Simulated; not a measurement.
Cd4+, 44 electrons, occupied as [Ar] 3d10 4s2 4p5 4d9 (not the ground configuration).

Calculated with a radial shooting solver on a logarithmic mesh with Libxc functionals: Dirac Kohn-Sham, PBE, spin-unpolarised, spherical densities, point nucleus; open shells fill j = l - 1/2 first.

Energy parts (eV):
part                       energy
total                 -152102.024
kinetic                159511.047
electron-nucleus      -366602.584
Hartree                 59147.617
exchange-correlation    -4158.104

Orbitals (lengths in bohr, moments of r in powers of bohr):
[
 {"orbital": "1s1/2", "occ.": "2", "eigenvalue (eV)": "-26568.76", "<1/r>": "50.65"},
 {"orbital": "2s1/2", "occ.": "2", "eigenvalue (eV)": "-3992.467", "<1/r>": "11.69"},
 {"orbital": "2p1/2", "occ.": "2", "eigenvalue (eV)": "-3720.809", "<1/r>": "11.67"},
 {"orbital": "2p3/2", "occ.": "4", "eigenvalue (eV)": "-3528.301", "<1/r>": "10.94"},
 {"orbital": "3s1/2", "occ.": "2", "eigenvalue (eV)": "-790.7376", "<1/r>": "4.106"},
 {"orbital": "3p1/2", "occ.": "2", "eigenvalue (eV)": "-681.8600", "<1/r>": "4.013"},
 {"orbital": "3p3/2", "occ.": "4", "eigenvalue (eV)": "-647.4598", "<1/r>": "3.833"},
 {"orbital": "3d3/2", "occ.": "4", "eigenvalue (eV)": "-454.8167", "<1/r>": "3.673"},
 {"orbital": "3d5/2", "occ.": "6", "eigenvalue (eV)": "-447.8245", "<1/r>": "3.626"},
 {"orbital": "4s1/2", "occ.": "2", "eigenvalue (eV)": "-160.7771", "<1/r>": "1.599"},
 {"orbital": "4p1/2", "occ.": "2", "eigenvalue (eV)": "-125.4033", "<1/r>": "1.486"},
 {"orbital": "4p3/2", "occ.": "3", "eigenvalue (eV)": "-119.3367", "<1/r>": "1.430"},
 {"orbital": "4d3/2", "occ.": "4", "eigenvalue (eV)": "-63.9918", "<1/r>": "1.165"},
 {"orbital": "4d5/2", "occ.": "5", "eigenvalue (eV)": "-63.1460", "<1/r>": "1.151"},
 {"orbital": "5s1/2", "occ.": "0", "eigenvalue (eV)": "-44.4298", "<1/r>": "0.6158"},
 {"orbital": "5p1/2", "occ.": "0", "eigenvalue (eV)": "-35.7205", "<1/r>": "0.5444"},
 {"orbital": "5p3/2", "occ.": "0", "eigenvalue (eV)": "-34.8171", "<1/r>": "0.5304"}
]

The highest occupied level is 4d5/2 at -63.146 eV. The density falls to 0.001 e/bohr^3 at r = 2.87 bohr. Summed over all electrons, <r^2> = 23.16 bohr^2, which gives a Langevin (diamagnetic) susceptibility term of -18.3 x 10^-6 cm^3/mol.

The run behind this took 0.12 s (wall time) on one thread (processor not recorded).
